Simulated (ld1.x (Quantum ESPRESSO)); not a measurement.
# Sc (Z = 21): PAW pseudisation with BP86, scalar-relativistic reference atom.

ld1.x (Quantum ESPRESSO) 7.5 input, shortened:

```
&input
   title='Sc', zed=21., rel=1, dft='BP', iswitch=3,
   config='[Ar] 3d1 4s1 4p0'
 /
 &inputp
   pseudotype=3, lpaw=.true., tm=.true., lloc=-1, rcloc=1.65,
   nlcc=.true., rcore=1.20,
   which_augfun='BESSEL', rmatch_augfun=1.15
 /
6
4S  1  0   1.00   0.00  2.30  3.10  0.0
4S  1  0   0.00   1.75  2.30  3.10  0.0
4P  2  1   0.00   0.00  2.70  3.75  0.0
4P  2  1   0.00   1.20  2.70  3.75  0.0
3D  3  2   1.00   0.00  1.15  1.25  0.0
3D  3  2   0.00   2.70  1.15  1.25  0.0
 &test
   configts(1)='3d1 4s1 4p0'
 /
```

Does this generation succeed?

No. ld1.x (Quantum ESPRESSO) 7.5 stopped with "new_paw_hamiltonian: negative rho": the spherical valence density built from the smooth waves and the augmentation charge turned negative at some radius.

Time and hardware: the run behind this lasted 0.64 s of wall time on one thread (processor not recorded).
